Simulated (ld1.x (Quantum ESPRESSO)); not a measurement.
**Configuration tests for aluminium (ultrasoft)**

Al, ultrasoft, made with ld1.x (Quantum ESPRESSO) 7.5 (PBE, non-relativistic). Core [Ne], reference 3s2 3p1. Waves: 3s (bound): rcut 2.10, rcutus 2.30 bohr; 3s channel at 3.8 Ry: rcut 2.10, rcutus 2.30 bohr; 3p (bound): rcut 2.40, rcutus 3.25 bohr; 3p channel at 0.3 Ry: rcut 2.40, rcutus 3.25 bohr; 3d channel at -0.05 Ry: rcut 2.40, rcutus 4.34 bohr; 3d channel at 0.75 Ry: rcut 2.40, rcutus 4.34 bohr. Local part: all-electron potential smoothed inside 2.15 bohr (lloc = -1). Core correction: none. Augmentation charge: PSQ, inside the norm-conserving radii.

Energies are relative to the spin-unpolarised reference configuration 3s2 3p1; without spin polarisation the order of configurations can differ from experiment. Not all tests gave a result: test run stopped at test 5 of 7 (negative rho), 1 before it not solved. Left out of the table: 3s1 3p0 (pseudo-atom not self-consistent, printed error +14 meV).

```tsv
valence configuration	charge	ΔE all-electron (eV)	error AE − PS (meV)
3s2 3p0	+1	5.771	-3.5
3s2 3p0.5	+0.5	2.090	-0.6
3s1 3p2	0	5.107	+10
```

Time and hardware: the calculation behind this took 1.4 s (wall time) on one thread (processor not recorded).
